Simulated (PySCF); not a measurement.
**Finite-field polarisability of P⁺ (phosphorus, charge +1)**

[Ne] 3s2 3p2, high-spin 3P determinant. All numbers are calculated (PySCF 2.14, no relativity, point nucleus, in aug-cc-pwCVDZ (6s5p3d, 36 functions)). Frozen: [Ne]. Energy changes in a uniform field (μhartree):

| axis | F (au) | HF | MP2 | CCSD | CCSD(T) |
| --- | --- | --- | --- | --- | --- |
| x | 0.0038 | -102.604 | -97.758 | -96.030 | -96.149 |
| x | 0.0076 | -410.432 | -391.056 | -384.143 | -384.621 |
| y | 0.0037 | -101.254 | -97.524 | -95.511 | -95.586 |
| y | 0.0074 | -405.120 | -390.207 | -382.159 | -382.459 |

By symmetry the remaining axis equals y.

Problem. Derive α along x at CCSD(T) from the two fields.

Solution. With ΔE = −αF²/2 − γF⁴/24, α = −(16 ΔE(F) − ΔE(2F))/(6F²) = 13.32 bohr³.

Problem. And the mean polarisability at each level?

Solution. The components xx, yy, zz at CCSD(T) are 13.32, 13.96, 13.96, the third axis being equal by symmetry to one of the two computed. Means: HF 14.60, MP2 14.01, CCSD 13.73, CCSD(T) 13.75 bohr³.

A double-zeta set is small for polarisabilities.
